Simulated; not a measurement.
`C[CH2][AlH][AlH2]` + NH₃ → `[NH2][AlH][AlH2]` + `CC`  (ligand exchange at the Al–C bond)

Calculated with an electronic-structure code (gas phase, PBE0-D4/def2-TZVP geometries, no zero-point term in ΔE). CCSD(T)/CBS is the MP2 limit (def2-TZVPP, def2-QZVPP) plus CCSD(T) − MP2 in def2-TZVPP, frozen cores. This one scheme is used for every species. Each species was taken in one conformer, which may not be the lowest.

| species | MP2/def2-TZVPP energy (Eh) |
| --- | --- |
| `C[CH2][AlH][AlH2]` | -564.75420 |
| NH₃ | -56.45581 |
| `[NH2][AlH][AlH2]` | -541.62378 |
| `CC` | -79.63077 |

(1) Work out ΔE.

(2) What do rigid-rotor, harmonic-oscillator terms from PBE0-D4/def2-TZVP frequencies (298.15 K, 1 bar) make of the CCSD(T)/CBS value? (An estimate is asked.)

Largest T1 diagnostic among the species: 0.012.

Results:

(1) ΔE = (-541.62378) + (-79.63077) − (-564.75420) − (-56.45581) = -0.04454 Eh = -27.9 kcal/mol. CCSD(T)/CBS gives -27.4 kcal/mol.

(2) Computed: ΔZPE = +1.3 kcal/mol, ΔH = -26.8 kcal/mol, ΔS = -3 J/(mol·K), ΔG = -26.6 kcal/mol. Modes under 50 cm⁻¹ make the entropy rough.

Leaving LDA and LC-ωPBE aside and taking each functional with its dispersion term where it has one, the values, not all of them listed here, spread over 3.4 kcal/mol, from B2PLYP to revPBE-D4. In def2-TZVPP, CCSD(T) changes the Hartree–Fock value by +2.6 kcal/mol (the triples alone add +0.3 kcal/mol) and MP2 changes it by +2.2 kcal/mol.

Wall-clock times of runs on species here (4 to 12 atoms): revPBE-D4/def2-TZVPP single point (4 runs), 0.56 to 3.8 s each; LC-wPBE/def2-TZVPP single point (3 runs), 0.75 to 4.6 s each; PBE0-D4/def2-TZVP relaxation (4 runs), 2.4 to 49 s each; CCSD(T)/def2-QZVPP single point (2 runs), 10 s to 4.8 min each. They ran on 2 threads of AMD EPYC 7R13 or Arm Neoverse V1 (where recorded). Some hosts were shared, and the program was a development build.
